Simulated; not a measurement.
The numbers below are computed, except where a source is named.
Species: Fm LXXV. Configuration: [Ar] 3d8.

Level of theory: non-relativistic Kohn-Sham, LDA (Slater exchange, Perdew-Wang correlation), spin-unpolarised, spherical densities, point nucleus; relativity is left out, which matters for an element this heavy (a radial shooting solver on a logarithmic mesh with Libxc functionals).

Energy parts (hartree):
| part | energy |
|---|---|
| total | -25712.4502 |
| kinetic | 25709.6020 |
| electron-nucleus | -54429.9649 |
| Hartree | 3286.1908 |
| exchange-correlation | -278.2782 |

Orbitals (lengths in bohr, moments of r in powers of bohr; r(max) is where P^2 peaks; r(90%) holds 90 % of the orbital's charge):
orbital,occ.,eigenvalue (hartree),r(90%),r(max)
1s,2,-4584.656,0.0269,0.01004
2s,2,-966.1188,0.0960,0.05409
2p,6,-944.5964,0.0851,0.04179
3s,2,-376.6774,0.218,0.1428
3p,6,-366.8307,0.210,0.1333
3d,8,-349.3254,0.186,0.1029
4s,0,-198.9385,0.395,0.2835
4p,0,-194.4985,0.389,0.2767

The highest occupied level is 3d at -9505.6 eV. The electron density at the nucleus is 7.19e+05 e/bohr^3. For comparison, the ionisation energy in NIST's Atomic Spectra Database is 9570 eV (theoretical). In exact Kohn-Sham theory the highest level is minus the ionisation energy, but local and semilocal functionals leave it too shallow, through self-interaction and a potential that decays too fast; potentials with the right tail come closer.

Beside tabulated values, note that spin-unpolarised runs miss the spin-polarisation part of the exchange energy of open shells.

Timing: the run behind this took 0.06 s (wall time) on one thread (processor not recorded).
